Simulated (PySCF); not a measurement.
Al2(mu-Br)2(H)4 (Al2Br2H4), SMILES [Br][AlH2].[AlH2][Br] (of the two monomers; the molecule is their bridged dimer), neutral, multiplicity 1.

Geometry optimised at B3LYP-D3(BJ)/def2-SVP. The isomer is the one that the SMILES or the coordinates give; other isomers of the formula were not compared.

Calculation: IEF-PCM-M06-2X/def2-SVP run with PySCF.

The values are the electrostatic part of the solvation free energy, E(continuum) − E(gas) at the gas-phase geometry, in a cavity of scaled van der Waals radii (PySCF's table); cavitation and dispersion terms are not included. A continuum can't describe solvent molecules that bind to the metal. In vacuum the orbital gap is 9.07 eV. The dipole moment in vacuum is 0.00 D.

```tsv
solvent	ε	ΔG(elec) (kcal/mol)	dipole (D)	gap (eV)
water	78.36	-3.9	0.01	9.29
1-octanol	9.86	-3.3	0.01	9.26
cyclohexanone	15.62	-3.6	0.01	9.27
```
